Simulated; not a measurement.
**Nudged elastic band run: H6O5W**

The input (input.yaml):

```yaml
crystal:
  periodic: [false, false, false]
  atoms:
    - { symbol: W, position_ang: [0.209098, 0.154284, -0.046581] }
    - { symbol: H, position_ang: [0.386555, -0.456685, 1.552636] }
    - { symbol: O, position_ang: [2.07619, 0.388406, 0.14954] }
    - { symbol: H, position_ang: [2.585445, 0.727501, 0.896712] }
    - { symbol: O, position_ang: [0.054029, 1.996059, 0.44687] }
    - { symbol: H, position_ang: [-0.826593, 2.309672, 0.7048] }
    - { symbol: O, position_ang: [-1.686939, 0.326166, 0.327372] }
    - { symbol: H, position_ang: [-2.192444, -0.495057, 0.24036] }
    - { symbol: O, position_ang: [-0.123153, -1.786985, -0.179757] }
    - { symbol: H, position_ang: [-0.173213, -2.277704, 0.649688] }
    - { symbol: O, position_ang: [0.316498, -0.139228, -1.920119] }
    - { symbol: H, position_ang: [0.389725, -1.03223, -2.29392] }
basis:
  gaussian: { orbitals: def2-SVP }
hamiltonian:
  xc: b3lyp
neb:
  order_check: false
  images: 7
  f_tol: 0.05
  max_iterations: 22
  final_atoms:
    - { symbol: W, position_ang: [-0.74305845, -0.37113991, -0.25190064] }
    - { symbol: H, position_ang: [1.76207696, 1.14619735, 0.61371989] }
    - { symbol: O, position_ang: [2.5158593, 0.78382782, 0.1077211] }
    - { symbol: H, position_ang: [2.92821349, 0.15060729, 0.71182668] }
    - { symbol: O, position_ang: [-0.2247856, 1.21645659, 0.72584142] }
    - { symbol: H, position_ang: [-0.52793241, 2.02737169, 0.26397023] }
    - { symbol: O, position_ang: [-2.600776, -0.01811487, -0.08509704] }
    - { symbol: H, position_ang: [-2.90409915, -0.09975117, 0.84581412] }
    - { symbol: O, position_ang: [-0.75006895, -2.24388261, -0.12999515] }
    - { symbol: H, position_ang: [-0.3983372, -2.90358423, 0.47743099] }
    - { symbol: O, position_ang: [0.53895317, -0.08612558, -1.59179572] }
    - { symbol: H, position_ang: [1.41915285, 0.11233663, -1.15993488] }
  initial_path:
    images:
      - { positions_ang: [[0.209098, 0.154284, -0.046581], [0.386555, -0.456685, 1.552636], [2.07619, 0.388406, 0.14954], [2.585445, 0.727501, 0.896712], [0.054029, 1.996059, 0.44687], [-0.826593, 2.309672, 0.7048], [-1.686939, 0.326166, 0.327372], [-2.192444, -0.495057, 0.24036], [-0.123153, -1.786985, -0.179757], [-0.173213, -2.277704, 0.649688], [0.316498, -0.139228, -1.920119], [0.389725, -1.03223, -2.29392]] }
      - { positions_ang: [[0.15613803, 0.11409104, -0.03433815], [0.49820711, -0.32787403, 1.59689392], [2.04060665, 0.3259983, 0.3374654], [2.52405255, 0.34920926, 0.89095673], [0.00394973, 1.97909205, 0.33490288], [-0.82585693, 2.28594103, 0.35530043], [-1.74936508, 0.20715465, 0.25996538], [-2.20348471, -0.44557109, 0.43299478], [-0.05716367, -1.82553047, -0.13337294], [0.01280441, -2.2697221, 0.70412179], [0.22294982, -0.10791148, -1.92429344], [0.39236009, -0.57067816, -2.2929958]] }
      - { positions_ang: [[0.10317805, 0.07389808, -0.02209531], [0.60985923, -0.19906307, 1.64115184], [2.0050233, 0.26359061, 0.52539081], [2.4626601, -0.02908247, 0.88520146], [-0.04612954, 1.9621251, 0.22293577], [-0.82512085, 2.26221007, 0.00580085], [-1.81179115, 0.08814331, 0.19255876], [-2.21452543, -0.39608519, 0.62562957], [0.00882565, -1.86407595, -0.08698888], [0.19882183, -2.2617402, 0.75855559], [0.12940164, -0.07659496, -1.92846787], [0.39499518, -0.10912632, -2.29207159]] }
      - { positions_ang: [[0.05021808, 0.03370511, -0.00985246], [0.72151134, -0.0702521, 1.68540977], [1.96943994, 0.20118291, 0.71331621], [2.40126765, -0.40737421, 0.87944619], [-0.09620881, 1.94515815, 0.11096865], [-0.82438478, 2.2384791, -0.34369872], [-1.87421723, -0.03086804, 0.12515215], [-2.22556614, -0.34659928, 0.81826435], [0.07481498, -1.90262142, -0.04060482], [0.38483924, -2.2537583, 0.81298938], [0.03585346, -0.04527845, -1.93264231], [0.39763027, 0.35242552, -2.29114739]] }
      - { positions_ang: [[-0.00274189, -0.00648785, 0.00239039], [0.83316345, 0.05855887, 1.72966769], [1.93385659, 0.13877522, 0.90124162], [2.3398752, -0.78566594, 0.87369091], [-0.14628808, 1.9281912, -0.00099846], [-0.8236487, 2.21474813, -0.6931983], [-1.9366433, -0.14987938, 0.05774553], [-2.23660686, -0.29711338, 1.01089914], [0.1408043, -1.94116689, 0.00577924], [0.57085665, -2.2457764, 0.86742318], [-0.05769472, -0.01396193, -1.93681675], [0.40026536, 0.81397736, -2.29022319]] }
      - { positions_ang: [[-0.18782103, -0.09765086, -0.06118237], [1.06539183, 0.33046849, 1.45068074], [2.07935727, 0.30003837, 0.70286149], [2.48695977, -0.55159763, 0.83322486], [-0.16591246, 1.75025755, 0.18071151], [-0.74971963, 2.16790402, -0.45390617], [-2.10267648, -0.11693825, 0.02203489], [-2.40347993, -0.24777283, 0.96962789], [-0.08191401, -2.01684582, -0.02816436], [0.32855819, -2.41022836, 0.76992513], [0.09146725, -0.03200284, -1.85056149], [0.65498723, 0.63856717, -2.00765111]] }
      - { positions_ang: [[-0.37290017, -0.18881388, -0.12475512], [1.29762021, 0.60237811, 1.17169379], [2.22485795, 0.46130152, 0.50448136], [2.63404434, -0.31752932, 0.7927588], [-0.18553684, 1.57232389, 0.36242148], [-0.67579056, 2.12105991, -0.21461403], [-2.26870965, -0.08399712, -0.01367576], [-2.570353, -0.19843228, 0.92835663], [-0.30463232, -2.09252475, -0.06210796], [0.08625972, -2.57468032, 0.67242708], [0.24062922, -0.05004376, -1.76430623], [0.90970911, 0.46315699, -1.72507903]] }
      - { positions_ang: [[-0.55797931, -0.27997689, -0.18832788], [1.52984858, 0.87428773, 0.89270684], [2.37035862, 0.62256467, 0.30610123], [2.78112892, -0.08346102, 0.75229274], [-0.20516122, 1.39439024, 0.54413145], [-0.60186148, 2.0742158, 0.0246781], [-2.43474283, -0.05105599, -0.0493864], [-2.73722607, -0.14909173, 0.88708538], [-0.52735063, -2.16820368, -0.09605156], [-0.15603874, -2.73913227, 0.57492903], [0.3897912, -0.06808467, -1.67805097], [1.16443098, 0.28774681, -1.44250696]] }
      - { positions_ang: [[-0.74305845, -0.37113991, -0.25190064], [1.76207696, 1.14619735, 0.61371989], [2.5158593, 0.78382782, 0.1077211], [2.92821349, 0.15060729, 0.71182668], [-0.2247856, 1.21645659, 0.72584142], [-0.52793241, 2.02737169, 0.26397023], [-2.600776, -0.01811487, -0.08509704], [-2.90409915, -0.09975117, 0.84581412], [-0.75006895, -2.24388261, -0.12999515], [-0.3983372, -2.90358423, 0.47743099], [0.53895317, -0.08612558, -1.59179572], [1.41915285, 0.11233663, -1.15993488]] }
```

Launched with:

```bash
$ dft run input.yaml --threads 4 --pin off --max-ram 5120MiB --backend cpu --events-out ev --progress --plain --runs-dir out
```

Output, in part (warnings, iteration lines):

```
NEB end point (image 0): max|allowed force component| = 2.735e-2 eV/Å (the criterion of neb.relax_end_points is 1.000e-2)
NEB end point (image 8): max|allowed force component| = 1.897e-2 eV/Å (the criterion of neb.relax_end_points is 1.000e-2)
NEB iter   1: max|band force component| = 1.994e2 eV/Å  barrier→ = 41.3882 eV  barrier← = 40.4531 eV  Δτ_max = 0.2000 Å  (350 SCF iters)
NEB iter   2: max|band force component| = 4.618e1 eV/Å  barrier→ = 7.0230 eV  barrier← = 6.0879 eV  Δτ_max = 0.2000 Å  (292 SCF iters)
NEB iter   3: max|band force component| = 2.624e1 eV/Å  barrier→ = 3.6397 eV  barrier← = 2.7045 eV  Δτ_max = 0.2000 Å  (276 SCF iters)
NEB iter   4: max|band force component| = 1.151e1 eV/Å  barrier→ = 1.6739 eV  barrier← = 0.7388 eV  Δτ_max = 0.2000 Å  (275 SCF iters)
NEB iter   5: max|band force component| = 5.415e0 eV/Å  barrier→ = 1.7044 eV  barrier← = 0.7693 eV  Δτ_max = 0.2000 Å  (273 SCF iters)
NEB iter   6: max|band force component| = 2.232e0 eV/Å  barrier→ = 1.6598 eV  barrier← = 0.7247 eV  Δτ_max = 0.2000 Å  (266 SCF iters)
NEB iter   7: max|band force component| = 7.239e-1 eV/Å  barrier→ = 1.5269 eV  barrier← = 0.5918 eV  Δτ_max = 0.2000 Å  (255 SCF iters)
NEB iter   8: max|band force component| = 1.001e0 eV/Å  barrier→ = 1.4012 eV  barrier← = 0.4660 eV  Δτ_max = 0.1007 Å  (260 SCF iters)
NEB iter   9: max|band force component| = 3.856e-1 eV/Å  barrier→ = 1.3844 eV  barrier← = 0.4493 eV  CI = image 5  Δτ_max = 0.2000 Å  (249 SCF iters)
NEB iter  10: max|band force component| = 8.050e-1 eV/Å  barrier→ = 1.3986 eV  barrier← = 0.4635 eV  CI = image 5  Δτ_max = 0.1003 Å  (266 SCF iters)
NEB iter  11: max|band force component| = 9.867e-1 eV/Å  barrier→ = 1.4240 eV  barrier← = 0.4889 eV  CI = image 5  Δτ_max = 0.1006 Å  (251 SCF iters)
NEB iter  12: max|band force component| = 1.018e0 eV/Å  barrier→ = 1.4936 eV  barrier← = 0.5585 eV  CI = image 5  Δτ_max = 0.2000 Å  (252 SCF iters)
NEB iter  13: max|band force component| = 9.306e-1 eV/Å  barrier→ = 1.5929 eV  barrier← = 0.6577 eV  CI = image 5  Δτ_max = 0.2000 Å  (269 SCF iters)
NEB iter  14: max|band force component| = 1.403e0 eV/Å  barrier→ = 1.7143 eV  barrier← = 0.7792 eV  CI = image 5  Δτ_max = 0.1008 Å  (263 SCF iters)
NEB iter  15: max|band force component| = 6.622e-1 eV/Å  barrier→ = 1.7879 eV  barrier← = 0.8528 eV  CI = image 5  Δτ_max = 0.1967 Å  (244 SCF iters)
NEB iter  16: max|band force component| = 4.644e-1 eV/Å  barrier→ = 1.7868 eV  barrier← = 0.8517 eV  CI = image 5  Δτ_max = 0.1974 Å  (262 SCF iters)
NEB iter  17: max|band force component| = 3.614e-1 eV/Å  barrier→ = 1.7381 eV  barrier← = 0.8030 eV  CI = image 5  Δτ_max = 0.2000 Å  (248 SCF iters)
NEB iter  18: max|band force component| = 5.914e-1 eV/Å  barrier→ = 1.6858 eV  barrier← = 0.7507 eV  CI = image 5  Δτ_max = 0.1005 Å  (271 SCF iters)
NEB iter  19: max|band force component| = 2.452e-1 eV/Å  barrier→ = 1.6583 eV  barrier← = 0.7231 eV  CI = image 5  Δτ_max = 0.2000 Å  (249 SCF iters)
NEB iter  20: max|band force component| = 3.670e-1 eV/Å  barrier→ = 1.6133 eV  barrier← = 0.6782 eV  CI = image 5  Δτ_max = 0.1000 Å  (263 SCF iters)
NEB iter  21: max|band force component| = 1.633e-1 eV/Å  barrier→ = 1.5995 eV  barrier← = 0.6644 eV  CI = image 5  Δτ_max = 0.1608 Å  (254 SCF iters)
NEB iter  22: max|band force component| = 1.945e-1 eV/Å  barrier→ = 1.5865 eV  barrier← = 0.6513 eV  CI = image 5  Δτ_max = 0.0808 Å  (249 SCF iters)
Error: NEB band did not converge after 22 iterations: max|band force component| = 1.95e-1 eV/Å (threshold 5.0e-2); raise `neb.max_iterations` in a new run, which can start from the last band evaluated (`neb.initial_path`, with `crystal.atoms` and `neb.final_atoms` set to its first and last images), …
```

The run ended unconverged. The band didn't meet its force threshold, so its energies are provisional: the largest band force was still 0.19 eV/Å, and over the last iterations the top moved between 1.59 and 1.61 eV. The orbitals stay closed-shell, which can raise the energy where a bond breaks towards radicals; this wasn't checked here.

Final band (atoms are numbered from 1 in the order of the input):

| image | path coordinate (Å) | energy (eV) | W1–H2 (Å) | W1–O3 (Å) | H2–O3 (Å) |
| --- | --- | --- | --- | --- | --- |
| 0 | 0.00 | 0.00 | 1.72 | 1.89 | 2.35 |
| 1 | 1.00 | 0.04 | 1.73 | 1.93 | 2.28 |
| 2 | 1.99 | 0.12 | 1.73 | 1.97 | 2.23 |
| 3 | 2.99 | 0.12 | 1.72 | 1.98 | 2.20 |
| 4 | 3.99 | 0.37 | 1.69 | 2.01 | 2.08 |
| 5 | 4.98 | 1.59 | 1.79 | 2.26 | 1.30 |
| 6 | 6.11 | 1.06 | 2.70 | 2.53 | 0.97 |
| 7 | 7.23 | 0.98 | 2.89 | 3.15 | 0.97 |
| 8 | 8.36 | 0.94 | 3.05 | 3.48 | 0.98 |

Time of the run: 15 min on 4 threads of Intel(R) Xeon(R) Platinum 8259CL CPU @ 2.50GHz (Skylake/Cascade Lake), on a shared host, peak memory 0.44 GiB.
